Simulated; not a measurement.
Relative stability

Two relaxed structures of C2H2OSe, closed shell (PBE0-D4/def2-TZVP; forces vanish, vibrations not checked).

A:

C1  (0.013, -0.041, -0.565)
C2  (0.008, -0.259, 0.728)
Se3  (0.224, -2.066, 1.259)
O4  (0.021, 0.128, -1.707)
H5  (1.686, -2.027, 1.465)
H6  (-0.166, 0.541, 1.431)
(Å)

B:

```
atom    x (Å)    y (Å)    z (Å)
  C1   0.0518  -0.3298  -0.3208
  C2   0.1343   0.4533   0.8921
 Se3   0.7184  -1.4540   1.1001
  O4  -0.2264  -0.3509  -1.4645
  H5   0.9287   1.1898   0.9666
  H6  -0.7937   0.7090   1.3943
```

Program: an electronic-structure code. Basis: def2-TZVPP. Cores are frozen in the correlated methods. Filled d shells of the heavier atoms are correlated. The def2 sets are not built for correlating such inner shells, so the correlated values are less sure here. B3LYP uses VWN-RPA correlation.

(1) Which structure is lower at CCSD(T), and by how much? (Judge from chemistry; the value comes from the calculation.)

(2) Do the other methods give the same order? (Judge from chemistry; the calculation decides.)

T1 diagnostic: at most 0.016.

Results:

(1) By the calculation: B, by 1.81 kcal/mol (electronic energy, against the other). By their contacts, A is C₂H₂OSe ([O][C][CH][SeH]) and B is C₂H₂OSe ([O][C]1[CH2][Se]1).

(2) The calculation gives: Not all: wB97M-V, HF give the other order.

```tsv
method	E(B) − E(A) (kcal/mol)
PBE-D4	-5.08
r2SCAN-D4	-3.63
PBE0-D4	-3.27
B3LYP-D4	-0.63
wB97M-V	0.03
HF	7.46
MP2	-3.81
CCSD	-0.05
CCSD(T)	-1.81
```

Labels in which every atom is bracketed show which atoms are joined, not bond orders.

For scale, one of the runs: CCSD(T)/def2-TZVPP, 169 basis functions, launched by `dft run in.yaml --threads 2 --pin off --events-out ev --progress --plain --max-ram 4352MiB`. Hardware: 2 CPU threads of an Arm Neoverse V1, shared host. Wall time 82 s; peak host memory 1.5 GiB.
